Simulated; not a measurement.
Reactions of `[AlH2][NH][SiH2][SiH3]`.

Program: an electronic-structure code. Geometries: PBE0-D4/def2-TZVP. ΔE: electronic, gas phase. CCSD(T)/CBS is the MP2 limit (def2-TZVPP, def2-QZVPP) plus CCSD(T) − MP2 in def2-TZVPP, frozen cores. This one scheme is used for every species. def2 core potentials past Kr. For Br, Ge, I, Se outer-core shells are correlated without core-valence functions, which leaves a few kJ/mol of doubt a bond. Scalar relativity is left out up to krypton. One conformer a species, not always the lowest.

(1) Order these by ΔE at CCSD(T)/CBS, lowest first. (An estimate is asked.)
A. `[AlH2][NH][SiH2][SiH3]` + `COC#CO[SiH3]` → `COC#C[SiH3]` + `[AlH2][NH][SiH2]O[SiH3]`
B. `[AlH2][NH][SiH2][SiH3]` + `C[O][Al]([OH])[Br]` → `[OH][Al]([Br])[O][SiH3]` + `C[SiH2][NH][AlH2]`
C. `[AlH2][NH][SiH2][SiH3]` + `N=C=C(F)[SeH]` → `F[SiH2][NH][AlH2]` + `N=C=C([SiH3])[SeH]`
D. `[AlH2][NH][SiH2][SiH3]` + `OBO` → `OBO[SiH2][SiH3]` + `[NH2][AlH2]`
E. `[AlH2][NH][SiH2][SiH3]` + `[OH][Ge]([F])([F])[F]` → `O[SiH2][NH][AlH2]` + `[F][Ge]([F])([F])[SiH3]`
F. `[AlH2][NH][SiH2][SiH3]` + `C[SiH]1[SiH2][SiH2]1` → `C[SiH]([SiH3])[NH][AlH2]` + `[SiH2]1[SiH2][SiH2]1`
G. `[AlH2][NH][SiH2][SiH3]` + `BCCI` → `BC[SiH2][NH][AlH2]` + `[SiH3]CI`

Largest T1 diagnostic: 0.015, for `[SiH2]1[SiH2][SiH2]1`.

Results:

(1) C (-309.2 kJ/mol), A (-297.3 kJ/mol), B (-217.3 kJ/mol), E (-103.0 kJ/mol), G (-62.2 kJ/mol), D (-32.6 kJ/mol), F (-6.9 kJ/mol).

Wall-clock times of runs on species here (6 to 15 atoms): PBE0-D4/def2-TZVPP single point (22 runs), 1.5 to 7.5 s each on 2 to 4 threads, plus one NVIDIA H100 GPU for one of the runs; PBE0-D4/def2-TZVP vibrational analysis (13 runs), 46 s to 5.9 min each on 2 to 4 threads. They ran on various AMD EPYC, Arm Neoverse and Intel Xeon processors (where recorded). Some hosts and some GPUs were shared with other jobs. The program was a development build.
